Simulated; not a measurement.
Consider the substitution at a C–C bond: `CC(I)CF` + `[NH2][ZnH]` → `FC[NH][ZnH]` + `CCI`.

Program: an electronic-structure code. Geometries: PBE0-D4/def2-TZVP. ΔE: electronic, gas phase. CBS: MP2 limit from def2 TZ/QZ plus the TZ coupled-cluster correction, frozen cores. Functionals use def2-TZVPP. B3LYP here is the variant with VWN-RPA as its local correlation; programs differ in this. Elements past krypton have def2 core potentials. For I outer-core shells are correlated without core-valence functions, which leaves a few kJ/mol of doubt a bond. Scalar relativity is left out up to krypton. Each species was taken in one conformer, which may not be the lowest.

```
             level  ΔE (kJ/mol)  difference from CCSD(T)/CBS
           PBE0-D4         -2.7                         -7.3
          B3LYP-D4         -4.6                         -9.2
           ωB97X-V         -2.1                         -6.7
           ωB97M-V          0.2                         -4.4
               PBE         -7.7                        -12.3
            r2SCAN         -2.0                         -6.6
              PBE0         -5.8                        -10.4
             B3LYP        -10.2                        -14.8
     HF/def2-TZVPP        -11.3                        -15.9
    MP2/def2-TZVPP          5.5                          0.9
SCS-MP2/def2-TZVPP          1.9                         -2.7
   CCSD/def2-TZVPP          0.4                         -4.2
     HF/def2-QZVPP        -11.1                        -15.7
    MP2/def2-QZVPP          7.3                          2.7
SCS-MP2/def2-QZVPP          3.6                         -1.0
    CCSD/CBS(def2)          3.4                         -1.2
       CCSD(T)/CBS          4.6                            0
```

Largest T1 diagnostic among the species: 0.016.

The D4 term adds +5.6 kJ/mol with B3LYP and +3.1 kJ/mol with PBE0; it sums over pairs of atoms, weighted by their polarisabilities, and B3LYP, whose exchange is more repulsive, gets the larger term. In def2-TZVPP, CCSD(T) changes the Hartree–Fock value by +12.9 kJ/mol (the triples alone add +1.1 kJ/mol) and MP2 changes it by +16.9 kJ/mol.

CCSD(T)/CBS has its own doubt, a few kJ/mol and more with outer-core shells, so smaller differences from it don't rank the levels.

Wall times of runs on species here (5 to 11 atoms): PBE0-D4/def2-TZVPP single point (4 runs), 1.3 to 3.1 s each on 2 to 4 threads; wB97X-V/def2-TZVPP single point (4 runs), 3 to 8 s each on 2 to 4 threads; B97M-V/def2-TZVPP single point (2 runs), 3.5 to 5 s each on 2 to 4 threads; PBE0-D4/def2-TZVP relaxation (4 runs), 8.5 to 28 s each on 2 to 4 threads; MP2/def2-QZVPP single point (2 runs), 8 to 26 s each on 4 threads; CCSD(T)/def2-TZVPP single point (2 runs), 41 s to 5.7 min each on 4 threads. They ran on Arm Neoverse V2 or Intel Xeon Platinum 8581C (where recorded). Some hosts were shared, and the program was a development build.
